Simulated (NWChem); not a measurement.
```
                SMILES   formula  geometry optimised at
-  -------------------  --------  ---------------------
A        [CH3][Mg][Cl]   CH3ClMg    PBE-D3(BJ)/def2-SVP
B           [F][Zn][I]      ZnIF          PBE0/def2-SVP
C      [O]([InH][Cl])C  CH4ClInO          PBE0/def2-SVP
D  [SnH]([F])([F])[OH]   SnH2OF2          PBE0/def2-SVP
```

Question: Rank by dipole moment, lowest first, as NWChem gives it at B3LYP/def2-SVP; def2 core potentials past Kr. Flexible species stand in one conformer each, which need not be the lowest.

Answer: B (1.01 D), D (1.77 D), A (2.07 D), C (3.11 D)
